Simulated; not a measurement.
**One reagent, a row of partners**

Four-centre ligand exchange: HCl meets different compounds of Si. Each row is one chosen step, not always the lowest open to these reactants.

Gas-phase electronic energies, without zero-point energy, by CCSD(T) at an estimated basis limit (MP2 extrapolated from triple and quadruple zeta, plus CCSD(T) − MP2 in triple zeta); the program, def2-TZVPP and QZVPP, frozen cores, on PBE0-D4/def2-TZVP structures. Extrapolation: Hartree–Fock as exp(−7.88 √X), correlation as X^−2.97. All energies, in kJ/mol, count from the separated reactants, without counterpoise correction; the start and end structures are the complexes reached by relaxing down from the saddle, and deeper ones may exist. Brackets give SMILES, or, where every atom is bracketed, only which atoms are joined. Steps whose reference was doubtful or whose search ended elsewhere are left out.

| reactants | products | broken | formed | start structure | saddle | end structure | saddle by PBE0-D4/TZ |
| --- | --- | --- | --- | --- | --- | --- | --- |
| C₃H₁₀Si (C[SiH](C)C) + HCl | C₃H₉ClSi (C[Si](C)(C)Cl) + H₂ | Cl–H, H–Si | Cl–Si, H–H | -10.4 | 130.7 | -100.2 | 113.6 |
| Si₂H₆O ([SiH3][O][SiH3]) + HCl | Si₂H₅ClO ([SiH3][O][SiH2][Cl]) + H₂ | Cl–H, H–Si | Cl–Si, H–H | -8.1 | 134.2 | -95.3 | 113.7 |
| SiH₄O ([OH][SiH3]) + HCl | SiH₃ClO ([OH][SiH2][Cl]) + H₂ | Cl–H, H–Si | Cl–Si, H–H | -10.7 | ? | -93.8 | 101.4 |
| Si₂H₆ ([SiH3][SiH3]) + HCl | Si₂H₅Cl ([SiH3][SiH2][Cl]) + H₂ | Cl–H, H–Si | Cl–Si, H–H | -5.9 | 147.8 | -73.1 | 129.8 |

Question: What is the height of the saddle for SiH₄O ([OH][SiH3]) + HCl? (To be estimated.)

Answer: By the calculation: 122.7 kJ/mol relative to the separated reactants, the lowest of the series; above its start structure the barrier is 122.7 − (-10.7) ≈ 133.5 kJ/mol.

Question: How do the PBE0-D4 saddles lie against the coupled-cluster estimate?

Answer: All lower, by 17.1 to 21.3 kJ/mol.

The T1 diagnostic stays at or below 0.013.

For scale, one of the runs: CCSD(T)/def2-TZVPP, 331 basis functions, launched by `dft run in.yaml --threads 8 --pin off --events-out ev --progress --plain --max-ram 19148MiB`. Hardware: 8 CPU threads of an Intel Xeon, shared host. Wall time 3.6 min; peak host memory 14 GiB.
